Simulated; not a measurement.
Results of a calculation; reference values are marked as such.
Species: Og. Configuration: [Rn] 5f14 6d10 7s2 7p6 (a chosen configuration; the ground configuration is not known). Level of theory: non-relativistic Kohn-Sham, PBE, spin-polarised, spherical densities, point nucleus; relativity is left out, which matters for an element this heavy (a radial shooting solver on a logarithmic mesh with Libxc functionals).

Unscreened Slater integrals over Kohn-Sham orbitals (cm^-1). They are taken over the spin-up orbitals.

integral    value
F0(7p,7p)   70745
F2(7p,7p)   38684
F0(7p,7s)   76251
G1(7p,7s)   51147
F0(7p,6d)   87276
F2(7p,6d)   27242
G1(7p,6d)  7348.0
G3(7p,6d)  7000.5
F0(7p,6p)   88728
F2(7p,6p)   23001
G0(7p,6p)  3352.3
G2(7p,6p)  4783.8
F0(7s,7s)   83661
F0(7s,6d)  100410
G2(7s,6d)   12808
F0(7s,6p)  102620
G1(7s,6p)  6647.7
F0(6d,6d)  156050
F2(6d,6d)   84862
F4(6d,6d)   58132
F0(6d,6p)  167370
F2(6d,6p)   89680
G1(6d,6p)  111190
G3(6d,6p)   70769
F0(6p,6p)  182360
F2(6p,6p)  100650

Run time: the calculation behind this needed 0.55 s on one thread (processor not recorded).
